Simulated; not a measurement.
Stepwise reaction of `[CH3][Ga]([CH3])[SiH3]` with hydrogen chloride, as a gas-phase model of exchange steps in deposition or etching. ΔE in kJ/mol.

Program: an electronic-structure code. Geometries: PBE0-D4/def2-TZVP. ΔE: electronic, gas phase. CCSD(T)/CBS is the MP2 limit (def2-TZVPP, def2-QZVPP) plus CCSD(T) − MP2 in def2-TZVPP, frozen cores. This one scheme is used for every species. Functionals use def2-TZVPP. B3LYP here is the variant with VWN-RPA as its local correlation; programs differ in this. For Ga outer-core shells are correlated without core-valence functions, which leaves a few kJ/mol of doubt a bond. Scalar relativity is left out up to krypton.

```json
{"step": "1", "reaction": "`[CH3][Ga]([CH3])[SiH3]` + HCl → `[CH3][Ga]([SiH3])[Cl]` + CH₄", "PBE-D4": "-154.4", "B3LYP-D4": "-162.4", "ωB97M-V": "-157.8", "CCSD(T)/CBS": "-154.5"}
```

Task: Give the row of step 2, `[CH3][Ga]([SiH3])[Cl]` + HCl → `[SiH3][Ga]([Cl])[Cl]` + CH₄. (Estimate.)

Result: The calculation gave: 
| step | reaction | PBE-D4 | B3LYP-D4 | ωB97M-V | CCSD(T)/CBS |
| --- | --- | --- | --- | --- | --- |
| 2 | `[CH3][Ga]([SiH3])[Cl]` + HCl → `[SiH3][Ga]([Cl])[Cl]` + CH₄ | -133.3 | -140.8 | -137.2 | -132.8 |

Task: By hand: ΔE of the 2 steps together at CCSD(T)/CBS.

Result: (-154.5) + (-132.8) = -287.3 kJ/mol, or -143.7 kJ/mol a step.

In ΔE each step is higher than the one before. All are downhill at CCSD(T)/CBS. PBE-D4 differs from CCSD(T)/CBS by -0.5 to 0.1 kJ/mol a step. Only this route is followed, and other bonds may react first. Isolated molecules leave out the surface, adducts and barriers. Largest T1 diagnostic: 0.012.

Wall times of runs on species here (2 to 13 atoms): PBE-D4/def2-TZVPP single point (5 runs), 0.25 to 3.6 s each on 2 to 4 threads; PBE0-D4/def2-TZVP vibrational analysis (5 runs), 1.5 s to 3.9 min each on 2 to 4 threads, plus one NVIDIA H100 GPU for one of the runs. They ran on various AMD EPYC, Arm Neoverse and Intel Xeon processors (where recorded). Some hosts and some GPUs were shared with other jobs. The program was a development build.
